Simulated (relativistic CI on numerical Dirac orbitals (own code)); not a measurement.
# Radial parameters of Ra LXIII

Computed by Dirac-Coulomb-Breit CI, separate exchange-only KLI orbitals for each configuration, model QED (radiative potential, 1s self-energy scaled to tabulated hydrogen-like ionisation energies), unscaled Slater integrals (own radial code, finite nucleus).

Slater integrals F^k, G^k are unscaled and averaged over j, outside the closed core [Ne]; ζ comes from projecting the Hamiltonian with its Breit term on Σ l·s of the shell.

- 3s2 3p6 3d8: F^2(3d,3d) = 731060, F^4(3d,3d) = 471910, ζ(3d) = 502000 cm⁻¹; <r>(3d) = 0.1395, <r^2>(3d) = 0.02257 (bohr units).
- 3s2 3p5 3d9: ζ(3p) = 4.0176e+06, F^2(3p,3d) = 636920, G^1(3p,3d) = 681060, G^3(3p,3d) = 452830, ζ(3d) = 498920 cm⁻¹; <r>(3p) = 0.1539, <r^2>(3p) = 0.02756, <r>(3d) = 0.1396, <r^2>(3d) = 0.02261 (bohr units).
- 3s2 3p4 3d10: F^2(3p,3p) = 628870, ζ(3p) = 4.0165e+06 cm⁻¹; <r>(3p) = 0.154, <r^2>(3p) = 0.02759 (bohr units).

Give the Racah parameters of the d shell in 3s2 3p6 3d8.

B = F²/49 − 5F⁴/441 = 9569 cm⁻¹ and C = 35F⁴/441 = 37453 cm⁻¹.

Averages of the first 10 configurations, taken without configuration mixing, which lowers the lowest level and can move excited configurations by several eV; other configurations of the list can lie among them:

```tsv
Configuration	Parity	States	Average energy above the lowest level (eV)
3s2 3p6 3d8	even	45	132.6
3s2 3p5 3d9	odd	60	945.2
3s2 3p4 3d10	even	15	1768.0
3s 3p6 3d9	even	20	1759.6
3p6 3d10	even	1	3400.4
3s 3p5 3d10	odd	12	2570.0
3s2 3p6 3d7 4s	even	240	2752.2
3s2 3p6 3d7 4p	odd	720	3061.7
3s2 3p4 3d9 4s	even	300	4364.5
3s2 3p6 3d7 4d	even	1200	3371.1
```

Run time: the calculation behind this took 0.99 s (wall time) on one thread (processor not recorded).
